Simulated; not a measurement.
Coupled-cluster diagnostics for the cluster Cr2C2.

Geometry of the singlet (PBE-D4/def2-SVP):

```xyz
4

Cr   -1.012   -0.029   -0.699
Cr    1.011    0.026    0.700
C     0.662   -0.404   -0.941
C    -0.661    0.408    0.940
```

Correlated methods freeze 12 core orbitals; core or outer-core shells of Cr are correlated, in sets that lack core-valence functions. No other spin state of charge 0 was run. The geometry of the singlet was relaxed on an unsound state (an occupied level 0.32 eV above an empty one). Another isomer (triplet) lies 2.25 eV lower at PBE0-D4/def2-TZVP; other spin states weren't run for this one.

Estimate the CCSD(T) correlation energy, the shares of MP2 and (T), T1 and the reference's ⟨S²⟩ for: charge 0, singlet, own geometry in def2-TZVPP; and the rough time on 4 threads of AMD EPYC 9R45 on a shared host.


| state | basis | correlation (eV) | MP2 share (%) | (T) share (%) | T1 | ⟨S²⟩ (pure) | wall time | remarks |
| --- | --- | --- | --- | --- | --- | --- | --- | --- |
| charge 0, singlet, own geometry | def2-TZVPP | -44.961 | 99.9 | 8.7 | 0.090 | 0.00 (0.00) | 64 s | large T1 (0.090), restricted SCF unstable |
Customary marks for T1 are 0.02 (closed shells), 0.045 (open shells) and about 0.05 (3d metals). T1 exceeds 0.02 in 1 of 1 rows and 0.045 in 1; the higher it lies, the less the single-reference result can be trusted.
